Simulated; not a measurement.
Input:

Input:
```yaml
crystal:
  periodic: [false, false, false]
  atoms:
    - {symbol: O, position_ang: [-0.00000000, -0.00000000, -1.91661473]}
    - {symbol: B, position_ang: [-0.00000000, -0.00000000, -0.70071918]}
    - {symbol: B, position_ang: [0.00000000, 0.00000000, 0.93800571]}
    - {symbol: O, position_ang: [0.00000000, 0.00000000, 2.12915888]}
    - {symbol: H, position_ang: [-0.00000000, -0.00000000, -2.88678583]}
basis:
  gaussian:
    orbitals: def2-TZVP
hamiltonian:
  xc: {name: PBE}
total_charge: 1
relax: {f_tol: 0.003, max_steps: 100}
```

Problem. What final total energy does it print?

Solution. -200.33547 Eh (PBE/def2-TZVP). The basis has 130 functions.
